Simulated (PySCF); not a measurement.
## Building multiplets from coupling constants

Molfile (atoms numbered from 1):
```
C11H15N
     RDKit          3D

 27 28  0  0  0  0  0  0  0  0999 V2000
    0.6189    2.6657    0.5843 C   0  0  0  0  0  0  0  0  0  0  0  0
   -0.1524    1.4744    0.3359 N   0  0  0  0  0  0  0  0  0  0  0  0
   -1.2693    1.6656   -0.5842 C   0  0  0  0  0  0  0  0  0  0  0  0
   -2.5911    1.0650   -0.1311 C   0  0  0  0  0  0  0  0  0  0  0  0
   -2.5954   -0.4510   -0.0376 C   0  0  0  0  0  0  0  0  0  0  0  0
   -1.5403   -1.0015    0.9206 C   0  0  0  0  0  0  0  0  0  0  0  0
   -0.1189   -0.9607    0.4303 C   0  0  0  0  0  0  0  0  0  0  0  0
    0.5905   -2.1520    0.2622 C   0  0  0  0  0  0  0  0  0  0  0  0
    1.9425   -2.1669   -0.0753 C   0  0  0  0  0  0  0  0  0  0  0  0
    2.6088   -0.9577   -0.2442 C   0  0  0  0  0  0  0  0  0  0  0  0
    1.9200    0.2444   -0.1048 C   0  0  0  0  0  0  0  0  0  0  0  0
    0.5531    0.2656    0.2146 C   0  0  0  0  0  0  0  0  0  0  0  0
    1.3503    2.4809    1.3841 H   0  0  0  0  0  0  0  0  0  0  0  0
   -0.0520    3.4683    0.9257 H   0  0  0  0  0  0  0  0  0  0  0  0
    1.1700    3.0457   -0.3022 H   0  0  0  0  0  0  0  0  0  0  0  0
   -1.4081    2.7507   -0.7046 H   0  0  0  0  0  0  0  0  0  0  0  0
   -1.0089    1.2759   -1.5890 H   0  0  0  0  0  0  0  0  0  0  0  0
   -3.3737    1.3937   -0.8358 H   0  0  0  0  0  0  0  0  0  0  0  0
   -2.8486    1.4942    0.8527 H   0  0  0  0  0  0  0  0  0  0  0  0
   -3.5906   -0.7827    0.3016 H   0  0  0  0  0  0  0  0  0  0  0  0
   -2.4456   -0.8922   -1.0387 H   0  0  0  0  0  0  0  0  0  0  0  0
   -1.5974   -0.4295    1.8649 H   0  0  0  0  0  0  0  0  0  0  0  0
   -1.7854   -2.0451    1.1690 H   0  0  0  0  0  0  0  0  0  0  0  0
    0.0667   -3.0971    0.4330 H   0  0  0  0  0  0  0  0  0  0  0  0
    2.4714   -3.1157   -0.1887 H   0  0  0  0  0  0  0  0  0  0  0  0
    3.6716   -0.9429   -0.4987 H   0  0  0  0  0  0  0  0  0  0  0  0
    2.4527    1.1827   -0.2649 H   0  0  0  0  0  0  0  0  0  0  0  0
  1  2  1  0
  2  3  1  0
  3  4  1  0
  4  5  1  0
  5  6  1  0
  6  7  1  0
  7  8  2  0
  8  9  1  0
  9 10  2  0
 10 11  1  0
 11 12  2  0
 12  2  1  0
 12  7  1  0
  1 13  1  0
  1 14  1  0
  1 15  1  0
  3 16  1  0
  3 17  1  0
  4 18  1  0
  4 19  1  0
  5 20  1  0
  5 21  1  0
  6 22  1  0
  6 23  1  0
  8 24  1  0
  9 25  1  0
 10 26  1  0
 11 27  1  0
M  END
```

No solvent, single conformer, fast rotation and ring inversion assumed for equivalent nuclei, no relativistic terms. Spin–spin couplings from B3LYP/pcJ-1 (without the spin–dipole term); shielding tensors at B3LYP/pcSseg-1 (GIAO); PBE0-D3(BJ)/def2-SVP structure; PySCF 2.14.0 with density-fitted response routines.

Chemical shifts δ = σref − σ; TMS for ¹H (σ = 31.38 ppm) and ¹³C (σ = 179.24 ppm), all at this level.

Spectrometer: 600 MHz for ¹H. First-order analysis; couplings under 1 Hz (under 4 Hz in carbon signals) are ignored, and nearly equal couplings are merged; the smaller ones broaden or split the lines further.

Task: What pattern does H27 show (¹H)?

Result: A doublet at δ 6.74: 8.9 Hz to H26 (1 × ¹H, 3 bonds away). Lines in Hz from the centre (relative intensity): +4.5 (1), -4.5 (1). The outer lines are 8.9 Hz apart, the sum of the couplings kept, or 0.015 ppm at this field.

Task: What pattern does H24 show (¹H)?

Result: A doublet of doublets at δ 7.07: 8.2 Hz to H25 (1 × ¹H, 3 bonds away), 1.3 Hz to H26 (1 × ¹H, 4 bonds away). Lines in Hz from the centre (relative intensity): +4.8 (1), +3.5 (1), -3.5 (1), -4.8 (1). The outer lines are 9.5 Hz apart, the sum of the couplings kept, or 0.016 ppm at this field.

Task: What pattern does H26 show (¹H)?

Result: A doublet of doublets of doublets at δ 7.11: 8.9 Hz to H27 (1 × ¹H, 3 bonds away), 8.2 Hz to H25 (1 × ¹H, 3 bonds away), 1.3 Hz to H24 (1 × ¹H, 4 bonds away). Lines in Hz from the centre (relative intensity): +9.2 (1), +7.9 (1), +1.0 (1), +0.3 (1), -0.3 (1), -1.0 (1), -7.9 (1), -9.2 (1). The outer lines are 18.4 Hz apart, the sum of the couplings kept, or 0.031 ppm at this field.

Task: What pattern does C3 show in the proton-coupled ¹³C spectrum?

Result: A triplet of triplets of quartets at δ 58.8: 137.0 Hz to H16/H17 (2 × ¹H, 1 bond away), 6.5 Hz to H20/H21 (2 × ¹H, 3 bonds away), 5.0 Hz to H13/H14/H15 (3 × ¹H, 3 bonds away).

Unscaled 3J(H,H) at this level run about 10 % above measured values.

Wall times with 27 atoms in the input: B3LYP/pcSseg-1 NMR shielding, 41 s; B3LYP/pcJ-1 indirect spin-spin coupling, 2.2 min. They ran on 2 threads of AMD EPYC 7B13. The times give a sense of scale, and aren't a controlled comparison. The hosts were shared, so the times are rough.
